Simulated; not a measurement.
Trend from Ac4+ to Lr4+: ionisation energy by Delta-SCF between NIST ground configurations, and size. All-electron calculation, scalar-relativistic Kohn-Sham, LDA (Slater exchange, Perdew-Wang correlation), spin-unpolarised, spherical densities, point nucleus. Program: a radial shooting solver on a logarithmic mesh with Libxc functionals.

| species | configuration | configuration of the ion | IE (eV) | NIST (eV) | kind | -e(HOMO) (eV) | outermost | <r> outermost (bohr) | r at 0.001 e/bohr^3 (bohr) |
|---|---|---|---|---|---|---|---|---|---|
| Ac4+ | [Hg] 6p5 | [Hg] 6p4 | 58.573 | 55 | theory | 52.761 (6p) | 6p | 1.87 | 3.53 |
| Th4+ | [Rn] | [Hg] 6p5 | 61.256 | 58 | theory | 55.275 (6p) | 6p | 1.81 | 3.49 |
| Pa4+ | [Rn] 5f1 | [Rn] | 45.728 | 44.3 | theory | 38.238 (5f) | 6p | 1.77 | 3.46 |
| U4+ | [Rn] 5f2 | [Rn] 5f1 | 47.695 | 46 | theory | 40.039 (5f) | 6p | 1.73 | 3.43 |
| Np4+ | [Rn] 5f3 | [Rn] 5f2 | 49.563 | 48 | theory | 41.741 (5f) | 6p | 1.69 | 3.39 |
| Pu4+ | [Rn] 5f4 | [Rn] 5f3 | 51.346 | 49 | theory | 43.359 (5f) | 6p | 1.66 | 3.35 |
| Am4+ | [Rn] 5f5 | [Rn] 5f4 | 53.054 | 50 | theory | 44.904 (5f) | 6p | 1.63 | 3.32 |
| Cm4+ | [Rn] 5f6 | [Rn] 5f5 | 54.697 | 51 | theory | 46.386 (5f) | 6p | 1.60 | 3.28 |
| Bk4+ | [Rn] 5f7 | [Rn] 5f6 | 56.281 | 56 | theory | 47.811 (5f) | 6p | 1.58 | 3.25 |
| Cf4+ | [Rn] 5f8 | [Rn] 5f7 | 57.810 | 52 | theory | 49.184 (5f) | 6p | 1.55 | 3.22 |
| Es4+ | [Rn] 5f9 | [Rn] 5f8 | 59.290 | 54 | theory | 50.510 (5f) | 6p | 1.53 | 3.18 |
| Fm4+ | [Rn] 5f10 | [Rn] 5f9 | 60.723 | 55 | theory | 51.791 (5f) | 6p | 1.51 | 3.15 |
| Md4+ | [Rn] 5f11 | [Rn] 5f10 | 62.112 | 54 | theory | 53.030 (5f) | 6p | 1.48 | 3.12 |
| No4+ | [Rn] 5f12 | [Rn] 5f11 | 63.459 | 60 | theory | 54.231 (5f) | 6p | 1.46 | 3.09 |
| Lr4+ | [Rn] 5f13 | [Rn] 5f12 | 64.768 | 56 | theory | 55.394 (5f) | 6p | 1.44 | 3.07 |

Reference values: NIST Atomic Spectra Database (exp. = measured, semi-emp. = semi-empirical, theory = theoretical value adopted there). Spin polarisation and multiplet splitting are left out, so open shells lie too high by an amount that depends on their filling. Spin-orbit splitting is averaged out at the scalar-relativistic level.

Beside tabulated values, note that spin-unpolarised runs miss the spin-polarisation part of the exchange energy of open shells, and scalar-relativistic runs lack spin-orbit coupling.

Timing: 30 timed runs behind this took 0.16 to 0.19 s of wall time each (median 0.17 s), on one thread (processor not recorded).
